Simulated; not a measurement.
Se, charge -1, doublet (a gas-phase anion, which may not be bound at this level).

Here is a job for the program.
Input:
```yaml
crystal:
  periodic: [false, false, false]
  atoms:
    - {symbol: Se, position_ang: [0.00000000, 0.00000000, 0.00000000]}
basis:
  gaussian:
    orbitals: 6-31G
total_charge: -1
correlation: {method: sc_nevpt2, electrons: all, active_space: {window: {electrons: 5, orbitals: 6}}}
magnetization: {spin_polarized: false, initial_magnetization: 1}
```

Problem. With Cartesian d functions, what number of basis functions does SC-NEVPT2/6-31G, CASSCF(5,6) give?

Solution. 29

Problem. What total energy does SC-NEVPT2/6-31G, CASSCF(5,6) give?

Solution. -2399.7311 Eh

A gas-phase anion may not be bound at this level; its values then depend on the basis.
